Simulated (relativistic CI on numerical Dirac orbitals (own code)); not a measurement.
## Fm³⁺: q coefficients and field-shift factors

These numbers are calculated, not measured: Dirac-Coulomb-Breit CI, KLI orbitals optimised for each configuration, valence Slater integrals scaled by 0.85, P86 correlation energy added to each configuration, derivatives by finite differences, QED left out (own radial code, finite nucleus).

CI space (outside the closed core [Xe] 4f14 5d10 6s2): 5f¹¹6p⁶, 5f¹⁰6p⁶7s, 5f¹³6p⁴, 5f¹²6p⁵, 5f⁹6p⁶7s². The list is cut by size and lacks configurations that can hold low levels.

With x = (α/α₀)² − 1 an excitation energy changes as ω = ω₀ + qx; K = 2q/ω₀ is the relative enhancement. Terms are leading LS components, so labels can repeat. The field-shift factor is F = δν/δ⟨r²⟩ for the transition from the lowest level.

Lowest level 5f¹¹6p⁶ ⁴I°15/2.

| Level | ω₀ (cm⁻¹) | q (cm⁻¹) | F (GHz/fm²) |
| --- | --- | --- | --- |
| 5f¹¹6p⁶ ²G°9/2 | 9088.8 | -2111 | 1.42 |
| 5f¹¹6p⁶ ²H°11/2 | 10804.5 | 129.9 | 2.51 |
| 5f¹¹6p⁶ ⁴I°13/2 | 12606.3 | 10390 | 5.95 |
| 5f¹¹6p⁶ ²P°3/2 | 13413.6 | -2440 | 2.48 |
| 5f¹¹6p⁶ ⁴I°9/2 | 20061.1 | 10210 | 7.55 |
| 5f¹¹6p⁶ ²D°5/2 | 21536.2 | 1060 | 5.09 |
| 5f¹¹6p⁶ ⁴I°11/2 | 22575.7 | 10480 | 8.05 |
| 5f¹¹6p⁶ ⁴F°7/2 | 23345.3 | 8374 | 7.61 |
| 5f¹¹6p⁶ ⁴S°3/2 | 24224.0 | 8740 | 8.07 |
| 5f¹¹6p⁶ ²G°7/2 | 26593.6 | 2071 | 6.54 |
| 5f¹¹6p⁶ ²K°15/2 | 27040.8 | 7549 | 8.2 |
| 5f¹¹6p⁶ ⁴G°9/2 | 28251.1 | 9596 | 8.97 |
| 5f¹¹6p⁶ ²H°11/2 | 31569.3 | 16910 | 12 |

Correlation outside the listed configurations is missing or only estimated: errors of thousands of cm⁻¹ between configurations and terms are usual at this charge. Rates and lifetimes follow the computed energies and can be off by large factors. The fine structure of a lone outer electron comes out too small, for d and f at times inverted, and misplaced configurations move strength between like terms.

(1) Which transition from the lowest level has the largest |K|?

## Answers

(1) 5f¹¹6p⁶ ⁴I°13/2 at 12606.3 cm⁻¹, K = 1.65.
